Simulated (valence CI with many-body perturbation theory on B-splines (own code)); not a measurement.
Am VII: M1 decay

Level of theory: relativistic CI+MBPT: three valence electrons over a frozen Dirac-Fock core [Rn], a basis of 8 s, 8 p, 9 d, 9 f, 6 g, 3 h, 2 i functions for each j, with the one-electron correlation potential Σ1, the two-electron term Σ2, the three-electron term Σ3, Breit, model QED; the open f shell's mean field enters the energy denominators; selected CI, second order for the rest, scaled by the run's own slope (own B-spline code, finite nucleus).

Against measured spectra of neutral and singly charged lanthanides and actinides this method errs by a few hundred cm⁻¹ within a configuration and by up to about 5,000 between configurations. No measured levels were compared; by estimate terms of the open shell hold to a few per cent of their energy, and close levels can change places. Core correlation moves these levels by up to 6100 cm⁻¹, and in measured spectra 5 to 20 % of such shifts remained as error; rates that hang on mixing are uncertain with them. Only levels of the ground parity were solved; by the run's estimate the other parity begins above the list, which can be wrong where configurations are misplaced.

Lines 1 to 50 of 120 in falling wavelength, among levels below 81716 cm⁻¹, chosen from the decays that carry over 1 % of a level's rate. Wavelengths and rates use the calculated energies, so an error of 2000 cm⁻¹ moves a line at 3826 nm by 77 % and its rate by three times that or more. S is in atomic units (e²a₀⁴ for E2 and M2, e²a₀⁶ for E3), for M1 in squared Bohr magnetons. Weak lines are less certain than strong ones. Lines between different terms over intervals too small for the method are left out, as are lines whose strength nearly cancels.

Names give the largest LS component (configuration and term), which can be under half, so a name can repeat, a term be missing and a line seem to break the LS rules; names also repeat where a configuration has a term twice. Letters in brackets count levels of one name in rising energy.

| λ vac (nm) | Upper | Lower | Type | A (s⁻¹) | S (a.u.) |
| --- | --- | --- | --- | --- | --- |
| 3826 | 5f3 4G°_5/2 | 5f3 4F°_5/2 | M1 | 1.79e-01 | 2.23e+00 |
| 3155 | 5f3 4S°_3/2 | 5f3 4F°_5/2 | M1 | 1.66e-01 | 7.71e-01 |
| 3080 | 5f3 4G°_7/2 | 5f3 4F°_7/2 | M1 | 1.29e-01 | 1.12e+00 |
| 2968 | 5f3 4F°_7/2 | 5f3 2G°_9/2 [a] | M1 | 4.91e-01 | 3.81e+00 |
| 2890 | 5f3 4F°_9/2 | 5f3 4G°_7/2 | M1 | 5.35e-01 | 4.78e+00 |
| 2846 | 5f3 4F°_7/2 | 5f3 4F°_5/2 | M1 | 1.90e-01 | 1.30e+00 |
| 2692 | 5f3 2H°_11/2 [b] | 5f3 4G°_9/2 | M1 | 2.95e-01 | 2.56e+00 |
| 2447 | 5f3 4G°_11/2 | 5f3 2H°_11/2 [b] | M1 | 3.77e-01 | 2.46e+00 |
| 2412 | 5f3 4G°_7/2 | 5f3 4G°_5/2 | M1 | 3.65e-01 | 1.52e+00 |
| 2267 | 5f3 2D°_3/2 [a] | 5f3 4D°_5/2 | M1 | 1.42e+00 | 2.46e+00 |
| 2230 | 5f3 2I°_13/2 | 5f3 4G°_11/2 | M1 | 4.40e-01 | 2.53e+00 |
| 2213 | 5f3 2L°_15/2 | 5f3 2K°_13/2 | M1 | 6.00e-01 | 3.85e+00 |
| 2067 | 5f3 2P°_1/2 | 5f3 2D°_3/2 [a] | M1 | 2.33e+00 | 1.52e+00 |
| 1780 | 5f3 2G°_9/2 [b] | 5f3 2H°_9/2 | M1 | 9.94e-01 | 2.08e+00 |
| 1758 | 5f3 4F°_5/2 | 5f3 4F°_3/2 | M1 | 2.70e+00 | 3.27e+00 |
| 1758 | 5f3 2D°_3/2 [a] | 5f3 4D°_1/2 | M1 | 5.77e-01 | 4.65e-01 |
| 1720 | 5f3 4I°_15/2 | 5f3 4I°_13/2 | M1 | 4.97e+00 | 1.50e+01 |
| 1511 | 5f3 4G°_7/2 | 5f3 2G°_9/2 [a] | M1 | 3.38e-01 | 3.46e-01 |
| 1491 | 5f3 4F°_9/2 | 5f3 4F°_7/2 | M1 | 1.91e+00 | 2.35e+00 |
| 1482 | 5f3 4D°_5/2 | 5f3 4G°_7/2 | M1 | 8.06e-01 | 5.83e-01 |
| 1479 | 5f3 4G°_7/2 | 5f3 4F°_5/2 | M1 | 9.64e+00 | 9.25e+00 |
| 1402 | 5f3 4I°_13/2 | 5f3 4I°_11/2 | M1 | 1.46e+01 | 2.09e+01 |
| 1373 | 5f3 4G°_9/2 | 5f3 4G°_7/2 | M1 | 7.94e+00 | 7.62e+00 |
| 1342 | 5f3 2G°_7/2 [a] | 5f3 4G°_7/2 | M1 | 4.44e-01 | 3.18e-01 |
| 1312 | 5f3 2G°_9/2 [a] | 5f3 4I°_11/2 | M1 | 1.98e+00 | 1.66e+00 |
| 1287 | 5f3 2H°_9/2 | 5f3 2G°_7/2 [a] | M1 | 1.92e+00 | 1.51e+00 |
| 1282 | 5f3 4G°_11/2 | 5f3 4G°_9/2 | M1 | 6.44e+00 | 6.03e+00 |
| 1221 | 5f3 4D°_3/2 | 5f3 4S°_3/2 | M1 | 8.80e+00 | 2.37e+00 |
| 1205 | 5f3 4G°_5/2 | 5f3 4F°_3/2 | M1 | 7.42e+00 | 2.88e+00 |
| 1167 | 5f3 2I°_13/2 | 5f3 2H°_11/2 [b] | M1 | 1.62e+00 | 1.33e+00 |
| 1160 | 5f3 2D°_5/2 [a] | 5f3 4D°_3/2 | M1 | 4.01e+00 | 1.39e+00 |
| 1143 | 5f3 4D°_3/2 | 5f3 4G°_5/2 | M1 | 7.72e-01 | 1.71e-01 |
| 1129 | 5f3 4S°_3/2 | 5f3 4F°_3/2 | M1 | 8.50e+00 | 1.82e+00 |
| 1121 | 5f3 4I°_11/2 | 5f3 4I°_9/2 | M1 | 2.58e+01 | 1.62e+01 |
| 1104 | 5f3 4D°_1/2 | 5f3 4S°_3/2 | M1 | 3.73e+00 | 3.71e-01 |
| 1054 | 5f3 4D°_7/2 | 5f3 2G°_7/2 [a] | M1 | 3.38e-01 | 1.17e-01 |
| 1036 | 5f3 4D°_7/2 | 5f3 4G°_9/2 | M1 | 3.01e-01 | 9.94e-02 |
| 1016 | 5f3 2G°_9/2 [b] | 5f3 2H°_11/2 [b] | M1 | 2.82e+00 | 1.10e+00 |
| 992.4 | 5f3 4F°_9/2 | 5f3 2G°_9/2 [a] | M1 | 1.18e+01 | 4.29e+00 |
| 981.5 | 5f3 4D°_7/2 | 5f3 4D°_5/2 | M1 | 1.42e+01 | 3.97e+00 |
| 969.8 | 5f3 4G°_11/2 | 5f3 2K°_13/2 | M1 | 3.33e-01 | 1.35e-01 |
| 950.0 | 5f3 2P°_1/2 | 5f3 4D°_1/2 | M1 | 2.58e+00 | 1.64e-01 |
| 949.6 | 5f3 4G°_9/2 | 5f3 4F°_7/2 | M1 | 6.52e+00 | 2.07e+00 |
| 944.6 | 5f3 2L°_15/2 | 5f3 4I°_15/2 | M1 | 1.15e+01 | 5.76e+00 |
| 943.6 | 5f3 4G°_11/2 | 5f3 2H°_11/2 [a] | M1 | 1.38e+01 | 5.14e+00 |
| 934.8 | 5f3 2G°_7/2 [a] | 5f3 4F°_7/2 | M1 | 9.83e+00 | 2.38e+00 |
| 931.7 | 5f3 2H°_9/2 | 5f3 2H°_11/2 [a] | M1 | 9.53e-01 | 2.86e-01 |
| 917.8 | 5f3 4D°_5/2 | 5f3 4G°_5/2 | M1 | 3.36e+00 | 5.78e-01 |
| 900.5 | 5f3 2H°_11/2 [a] | 5f3 2G°_9/2 [a] | M1 | 9.65e+00 | 3.13e+00 |
| 882.4 | 5f3 2D°_3/2 [b] | 5f3 4D°_5/2 | M1 | 3.02e+00 | 3.08e-01 |

Time and hardware: the calculation behind this took 2 min on one thread of Intel Xeon at 2.3 GHz. The host was shared with other jobs, which can slow a run.
